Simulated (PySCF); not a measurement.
**Calculated properties of `COC1=C(C)C=CP=C1`**

Species: C7H9OP.
Numbering: `[CH3:1][O:2][c:3]1[cH:4][p:5][cH:6][cH:7][c:8]1[CH3:9]` (hydrogens: H10, H11, H12 on C1; H13 on C4; H14 on C6; H15 on C7; H16, H17, H18 on C9)

Some functional groups and rings: ether.

**PBE0-D3(BJ)/def2-SVP geometry optimisation, gas phase (PySCF)**

| Quantity | Value |
| --- | --- |
| Rotational constants A, B, C | 2.041, 1.244, 0.781 GHz |

**CAM-B3LYP/def2-SVPD ground state, ΔSCF and vertical TDDFT (core frozen in the response) (PySCF)**

| Property | Result |
| --- | --- |
| Dipole moment | 1.94 D |
| HOMO energy | -7.60 eV |
| LUMO energy | -0.21 eV |
| HOMO–LUMO gap | 7.39 eV |
| Lowest singlet excitation | 4.60 eV (270 nm, f = 0.056) |
| Strongest line among the 10 lowest singlet transitions | S7 at 6.42 eV (193 nm, f = 0.427) |
| Lowest triplet excitation (Tamm–Dancoff) | 3.05 eV |
| Static isotropic polarisability | 113.1 au |
| Vertical ionisation energy | 8.20 eV |
| Electronic spatial extent ⟨r²⟩ about the centre of nuclear charge | 1450 bohr² |

**PBE0/pcSseg-1 ground state and GIAO shieldings, non-relativistic (PySCF)**

| Property | Result |
| --- | --- |
| Lowest Hirshfeld atomic charge | -0.14 e on C4 |
| Highest Hirshfeld atomic charge | +0.08 e on C3 |
| 13C chemical shifts (computed TMS as zero) by class | 165.1 (C3), 155.8 (C6), 142.6 (C7), 135.3 (C8), 133.9 (C4), 53.7 (C1), 22.0 (C9) ppm |
| 1H chemical shifts (computed TMS as zero) by class | 8.44 (H14), 7.86 (H15), 7.70 (H13), 3.82 (H10/H11/H12), 2.34 (H16/H17/H18) ppm |
| Isotropic shieldings of nuclei other than C and H, by class | 216 (O2), 93 (P5) ppm |
| Mayer bond orders between heavy atoms | C1–O2 0.91, O2–C3 1.06, C3–C4 1.44, C4–P5 1.27, P5–C6 1.35, C6–C7 1.43, C7–C8 1.49, C8–C9 1.09, C8–C3 1.27 |

Monoisotopic mass (most abundant isotopes): 140.0391 u.

The vertical singlet–triplet gap S1 − T1 is 1.55 eV (TDDFT singlet less Tamm–Dancoff triplet; S1: HOMO→LUMO, weight 0.51; T1: HOMO→LUMO, weight 0.87). The ΔSCF ionisation energy exceeds −ε(HOMO) by 0.60 eV with CAM-B3LYP. With B = h/(8π²I), that is 505.379 GHz u Å² over I, the principal moments of inertia are 247.7, 406.1 and 647.4 u Å² (most abundant isotopes); the inertial defect Ic − Ia − Ib is -6.4 u Å² (zero for a rigid planar frame, negative otherwise). The largest Löwdin shares of the HOMO are 0.20 on P5, 0.19 on C6, 0.18 on C8 and 0.10 on O2. The rotational constants make it an asymmetric top with κ = (2B − A − C)/(A − C) = -0.26, nearer the prolate limit (−1).

 NMR classes are plain means over equivalent atoms (diastereotopic ones count apart unless rotation or inversion swaps them), as if these changed places fast; in this geometry the members of some classes differ.

For the NMR shielding job (PBE0/pcSseg-1), on one thread, AMD EPYC 9R45 (x86_64), shared host with 96 logical CPUs at a one-minute load of 50, this took 22 s wall and 0.97 GiB of memory at its peak.

The values belong to the conformer `[CH3:1][O:2][c:3]1[cH:4][p:5][cH:6][cH:7][c:8]1[CH3:9]`: C1–O2–C3–C4 0°.
